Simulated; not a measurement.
One change: `O[SiH](Cl)[SiH2]F` becomes `O[SiH](Cl)Br`.

PBE0-D4/def2-TZVP geometries, multiplicity 1. Each molecule was computed in one conformer, which needn't be the lowest.

Scalar relativity is left out up to krypton.

```tsv
property	`O[SiH](Cl)[SiH2]F`
LUMO energy (PBE0/def2-TZVPP) / eV	-1.18
LUMO energy (B3LYP/def2-TZVPP) / eV	-1.37
HOMO–LUMO gap (PBE/def2-TZVPP) / eV	4.80
HOMO energy (PBE/def2-TZVPP) / eV	-6.83
HOMO–LUMO gap (ωB97M-V/def2-TZVPP) / eV	10.74
size of the dipole moment (ωB97M-V/def2-TZVPP) / D	0.99
```

Problem. Give the same properties after the change, and the shifts. (An estimate is asked.)

Solution. The program gave:
```
                                          property  `O[SiH](Cl)Br`  shift
                LUMO energy (PBE0/def2-TZVPP) / eV            0.12   1.30
               LUMO energy (B3LYP/def2-TZVPP) / eV           -0.15   1.22
               HOMO–LUMO gap (PBE/def2-TZVPP) / eV            6.53   1.73
                 HOMO energy (PBE/def2-TZVPP) / eV           -7.37  -0.54
           HOMO–LUMO gap (ωB97M-V/def2-TZVPP) / eV           12.84   2.10
size of the dipole moment (ωB97M-V/def2-TZVPP) / D            1.06   0.07
```

With PBE0 the HOMO falls by 0.62 eV and the LUMO rises by 1.30 eV, so the gap widens by about 1.92 eV. PBE moves the HOMO by -0.54 eV and ωB97M-V by -0.78 eV. The zero-point energy changes by -50.2 kJ/mol with -9 modes. Dipoles are sizes alone; their direction can turn.

B3LYP here is the variant with VWN-RPA as its local correlation; programs differ in this.

Spin–orbit coupling is left out; it splits and shifts lone-pair levels of the heavy atoms by tenths of an eV.

Wall times of runs on species here (6 to 9 atoms): PBE0-D4/def2-TZVPP single point (2 runs), 3.5 to 4.6 s each; B97M-V/def2-TZVPP single point (2 runs), 6.5 to 13 s each; wB97M-V/def2-TZVPP single point (2 runs), 7.5 to 16 s each; PBE0-D4/def2-TZVP relaxation (2 runs), 36 to 70 s each; PBE0-D4/def2-TZVP vibrational analysis (2 runs), 93 s to 2.2 min each. They ran on 2 to 4 threads of Intel Xeon Platinum 8488C (where recorded). Some hosts were shared with other jobs. The program was a development build.
